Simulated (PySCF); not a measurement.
C2H2ClF3. Atoms are numbered in the order given.

```xyz
8

F      1.4565    -1.4305     0.6534
C      0.9768    -0.1855     0.3656
F      1.4832     0.2107    -0.8263
C     -0.5548    -0.2714     0.2941
F     -0.9249    -1.0614    -0.7451
Cl    -1.2357     1.3787     0.1118
H      1.2978     0.5244     1.1625
H     -0.9554    -0.6894     1.2420
```

Geometry: PBE-D3(BJ)/def2-SVP. One conformer was computed; it need not be the lowest.

All values below come from PBE/def2-TZVP in PySCF.

ESP charges are fitted to the potential on shells at 1.4 to 2.0 van der Waals radii. Atomic charges (e):

```json
[
 {"atom": "F1", "meta-Löwdin": "-0.27", "ESP fit": "-0.15", "Löwdin": "0.17", "IAO": "-0.28", "Mulliken": "-0.15"},
 {"atom": "C2", "meta-Löwdin": "0.42", "ESP fit": "0.26", "Löwdin": "-0.52", "IAO": "0.41", "Mulliken": "0.22"},
 {"atom": "F3", "meta-Löwdin": "-0.26", "ESP fit": "-0.13", "Löwdin": "0.19", "IAO": "-0.27", "Mulliken": "-0.14"},
 {"atom": "C4", "meta-Löwdin": "0.18", "ESP fit": "-0.19", "Löwdin": "-0.62", "IAO": "0.14", "Mulliken": "0.12"},
 {"atom": "F5", "meta-Löwdin": "-0.25", "ESP fit": "-0.04", "Löwdin": "0.18", "IAO": "-0.26", "Mulliken": "-0.14"},
 {"atom": "Cl6", "meta-Löwdin": "-0.08", "ESP fit": "-0.05", "Löwdin": "0.33", "IAO": "-0.07", "Mulliken": "-0.10"},
 {"atom": "H7", "meta-Löwdin": "0.12", "ESP fit": "0.10", "Löwdin": "0.13", "IAO": "0.15", "Mulliken": "0.08"},
 {"atom": "H8", "meta-Löwdin": "0.14", "ESP fit": "0.21", "Löwdin": "0.14", "IAO": "0.17", "Mulliken": "0.12"}
]
```

Computed Mayer and Wiberg (Löwdin basis) orders of the bonds:
| bond | Mayer | Wiberg |
|---|---|---|
| F1–C2 | 1.11 | 1.74 |
| C2–F3 | 1.14 | 1.77 |
| C2–C4 | 0.96 | 1.18 |
| C4–F5 | 1.11 | 1.77 |
| C4–Cl6 | 1.11 | 1.64 |
| C2–H7 | 0.94 | 0.86 |
| C4–H8 | 0.94 | 0.86 |
